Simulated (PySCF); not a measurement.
CH7B2P.
SMILES: `BCBP`

Level of theory: EOM-IP-CCSD/aug-cc-pVDZ in PySCF, restricted Hartree–Fock reference, 8 core orbitals frozen, non-relativistic, gas phase, PBE0-D3(BJ)/def2-SVP geometry.

Hartree–Fock orbital energies give these Koopmans values (eV): HOMO 9.72, HOMO-1 12.31, HOMO-2 12.44, HOMO-3 12.91, HOMO-4 13.58, HOMO-5 14.66, HOMO-6 16.09, HOMO-7 17.68.

**Question.** What vertical ionisation energies does EOM-IP-CCSD give?

**Answer.** 
```json
{"leading hole (HF orbital)": "HOMO", "Koopmans (eV)": "9.72", "EOM-IP-CCSD (eV)": "9.45", "change (eV)": "-0.27", "one-hole share": "0.95"}
{"leading hole (HF orbital)": "HOMO-2", "Koopmans (eV)": "12.44", "EOM-IP-CCSD (eV)": "11.50", "change (eV)": "-0.94", "one-hole share": "0.95"}
{"leading hole (HF orbital)": "HOMO-1", "Koopmans (eV)": "12.31", "EOM-IP-CCSD (eV)": "11.58", "change (eV)": "-0.73", "one-hole share": "0.95"}
{"leading hole (HF orbital)": "HOMO-3", "Koopmans (eV)": "12.91", "EOM-IP-CCSD (eV)": "12.10", "change (eV)": "-0.81", "one-hole share": "0.95"}
{"leading hole (HF orbital)": "HOMO-4", "Koopmans (eV)": "13.58", "EOM-IP-CCSD (eV)": "12.61", "change (eV)": "-0.97", "one-hole share": "0.95"}
{"leading hole (HF orbital)": "HOMO-5", "Koopmans (eV)": "14.66", "EOM-IP-CCSD (eV)": "13.81", "change (eV)": "-0.85", "one-hole share": "0.94"}
{"leading hole (HF orbital)": "HOMO-6", "Koopmans (eV)": "16.09", "EOM-IP-CCSD (eV)": "14.96", "change (eV)": "-1.13", "one-hole share": "0.94"}
{"leading hole (HF orbital)": "HOMO-7", "Koopmans (eV)": "17.68", "EOM-IP-CCSD (eV)": "16.15", "change (eV)": "-1.53", "one-hole share": "0.90"}
```

**Question.** Does the order of the lines follow the orbital energies?

**Answer.** No: the HOMO-2 hole (11.50 eV) falls below the HOMO-1 hole (11.58 eV). The corrections run from -1.53 to -0.27 eV, with a mean of -0.90 eV over the 8 lines; no line lies above its Koopmans value.

**Question.** At what kinetic energies would He I light (21.22 eV) eject these electrons?

**Answer.** 11.77 eV (HOMO), 9.72 eV (HOMO-2), 9.64 eV (HOMO-1), 9.12 eV (HOMO-3), 8.61 eV (HOMO-4), 7.41 eV (HOMO-5), 6.26 eV (HOMO-6), 5.07 eV (HOMO-7).

**Question.** What total energy has the lowest final state, and which wavelength reaches it?

**Answer.** E(CCSD) + ionisation energy = -432.54965 + 0.34721 = -432.20244 Eh, at the geometry of the initial state. The threshold wavelength is 1239.84 eV nm/9.45 eV = 131.2 nm.

Lines less than 0.15 eV apart could change places at a higher level. One root was sought for each valence orbital with −ε under 21 eV, eight at most, so deeper holes and satellites are missing; no vibrational structure.

Conformer computed: `[BH2:1][CH2:2][BH:3][PH2:4]`: B1–C2–B3–P4 103°, H–P4–B3–C2 146°, H–P4–B3–C2 42°.

One conformer stands for the species.

Run time: the PySCF run behind this (11 atoms in its input) took 1.8 min (wall time) on one thread of Intel Xeon 6975P-C, with a peak memory of 2.9 GiB. The host was shared with other jobs, which can slow a run.
